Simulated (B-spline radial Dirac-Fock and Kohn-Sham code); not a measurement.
Level of theory: Dirac-Fock energy differences between relaxed states, corrected for Breit and QED terms; a radial atomic solver. Correlation energy is missing from these numbers.

**Question.** Identify the element and charge state from the binding energies below (tabulated ground configuration; the least bound level is included).

```
level  binding energy (eV)
   2s              23183.6
2p3/2              18126.4
   3s               6012.2
3p1/2               5628.9
3p3/2               4645.0
6p1/2                89.88
   5f                64.87
```

**Answer.** Pu⁵⁺: Z = 94 with 89 electrons, [Rn] 5f3.

**Question.** Identify the element and charge state from the binding energies below (tabulated ground configuration; the least bound level is included).

```tsv
level	binding energy (eV)
M1	3670.2
M3	2953.6
N5	461.2
O1	221.7
N7	197.2
O3	158.5
O4,5	96.47
```

**Answer.** Hg⁶⁺: Z = 80 with 74 electrons, [Xe] 4f14 5d6.

**Question.** An atom or ion in its tabulated ground configuration has these computed binding energies (the last is its least bound level). Which is it?

```tsv
level	binding energy (eV)
2s	10740.9
2p3/2	9266.6
3s	2935.9
3p1/2	2715.3
3d3/2	2135.8
4d3/2	750.8
4f	564.1
```

**Answer.** Tm²¹⁺: Z = 69 with 48 electrons, [Kr] 4d10 4f2.

**Question.** An atom or ion in its tabulated ground configuration has these computed binding energies (the last is its least bound level). Which is it?

```
level  binding energy (eV)
    K              25634.6
   L1               4864.5
   L2               4593.9
   L3               4434.3
   M1               1717.5
   M3               1574.6
 M4,5               1433.5
```

**Answer.** Pd²⁷⁺: Z = 46 with 19 electrons, [Ar] 3d1. The hydrogen-like estimate √(E/Ry) = 43.4 for the K level lies 2.6 below Z (screening lowers it, relativity raises it); the outermost level, at 1433.5 eV, fixes the charge.
